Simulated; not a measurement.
Ideal-gas functions of BBr$_{2}$H (`BrBBr`) at 600 K and 1 bar, from a frequency run at PBE0-D4/def2-TZVP.

Molar mass 171.63 g/mol, point group C2v (symmetry number 2), electronic degeneracy 1, moments of inertia 12.893, 434.52, 447.413 u Å². Harmonic wavenumbers (cm⁻¹, unscaled): 178, 606, 732, 796, 1040, 2706.

Use S(trans) = R[1.5 ln M + 2.5 ln T − 1.1517]; rotational temperatures θ = 24.2544 K / I; S(rot) = R[ln(√π/σ · √(T³/θAθBθC)) + 1.5]; for each mode x = 1.438777 ν̃/T, S = R[x/(eˣ − 1) − ln(1 − e⁻ˣ)] and H = RT x/(eˣ − 1); 1 cm⁻¹ = 0.0119627 kJ/mol; R = 8.31446 J/(mol·K).

Task: By hand: the entropy, in J/(mol·K).

Result: Translation 187.6. Rotation: θ = 1.8812, 0.0558, 0.0542 K, giving 112.7. Vibration, mode by mode: 15.46, 5.90, 4.63, 4.10, 2.58, 0.09, in all 32.8. Electronic 0.0. Sum 333.1 J/(mol·K).

Task: By hand: H − E and G − E in kJ/mol, counted from the electronic energy.

Result: Zero-point energy ½ × 6058 × 0.0119627 = 36.2; thermal vibration 10.9; translation, rotation and pV give 4 RT = 20.0. H − E = 67.1 kJ/mol, and G − E = 67.1 − 600 × 333.1/1000 = -132.8 kJ/mol.

Vibration gives 10 % of the entropy.

Wall-clock times of runs on this molecule (4 atoms): PBE0-D4/def2-TZVP relaxation, 8 s; PBE0-D4/def2-TZVP vibrational analysis, 28 s. They ran on 4 threads of Arm Neoverse V1. The hosts were shared with other jobs. The program was a development build.
